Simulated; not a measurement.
He+, 1 electrons, occupied as 1s1 (the NIST ground configuration). All-electron calculation, scalar-relativistic Kohn-Sham, PBE, spin-polarised, spherical densities, finite nucleus; open shells are filled with parallel spins first; Gaussian nuclear charge, rms radius 1.6755 fm. Program: a radial shooting solver on a logarithmic mesh with Libxc functionals.

Normalised radial functions P(r) = r R(r), r in bohr:

r         1s up
0.02691  0.1455
0.03394  0.1809
0.04246  0.2224
0.05355  0.2742
0.067    0.3338
0.08449  0.4062
0.1057   0.4867
0.1333   0.5802
0.1668   0.6779
0.2103   0.7823
0.2631   0.8790
0.3318   0.9640
0.4151   1.0185
0.5236   1.0319
0.655    0.9913
0.826    0.8885
1.033    0.7372
1.303    0.5484
1.63     0.3651
2.056    0.2047
2.572    0.0964

1s up: eigenvalue -42.041 eV, 0 radial nodes, <r> = 0.761 bohr, 90 % of the charge inside 1.36 bohr.

The run behind this took 0.03 s of wall time on one thread (processor not recorded).
